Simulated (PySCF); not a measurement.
B2H4O4. Atoms are numbered in the order given.

```xyz
10

B     -0.0656     0.8451     0.0000
O     -1.2276     1.5580     0.0000
O      1.1781     1.4369     0.0000
B     -0.0403    -0.8771     0.0000
O      1.1661    -1.5283     0.0000
O     -1.1742    -1.6286     0.0000
H     -1.1278     2.5200     0.0000
H      1.1903     2.4041     0.0000
H      1.8951    -0.8938     0.0000
H     -0.9676    -2.5751     0.0000
```

Geometry: B3LYP-D3(BJ)/def2-SVP. One conformer was computed; it need not be the lowest.

Level of theory: B3LYP/def2-TZVP run with PySCF.

Atomic charges (e):

```csv
atom,meta-Löwdin,Mulliken,Löwdin,IAO
B1,0.35,0.25,-0.79,0.37
O2,-0.50,-0.38,0.21,-0.53
O3,-0.53,-0.44,0.17,-0.56
B4,0.35,0.16,-0.80,0.39
O5,-0.53,-0.41,0.19,-0.57
O6,-0.51,-0.40,0.20,-0.54
H7,0.33,0.29,0.20,0.35
H8,0.33,0.29,0.19,0.35
H9,0.36,0.33,0.22,0.38
H10,0.34,0.31,0.21,0.36
```

Computed Mayer and Wiberg (Löwdin basis) orders of the bonds:
```json
[
 {"bond": "B1–O2", "Mayer": "1.39", "Wiberg": "1.99"},
 {"bond": "B1–O3", "Mayer": "1.32", "Wiberg": "1.93"},
 {"bond": "B1–B4", "Mayer": "0.95", "Wiberg": "0.97"},
 {"bond": "B4–O5", "Mayer": "1.29", "Wiberg": "1.96"},
 {"bond": "B4–O6", "Mayer": "1.36", "Wiberg": "2.00"},
 {"bond": "O2–H7", "Mayer": "0.88", "Wiberg": "0.95"},
 {"bond": "O3–H8", "Mayer": "0.88", "Wiberg": "0.95"},
 {"bond": "O5–H9", "Mayer": "0.87", "Wiberg": "0.93"},
 {"bond": "O6–H10", "Mayer": "0.88", "Wiberg": "0.93"}
]
```
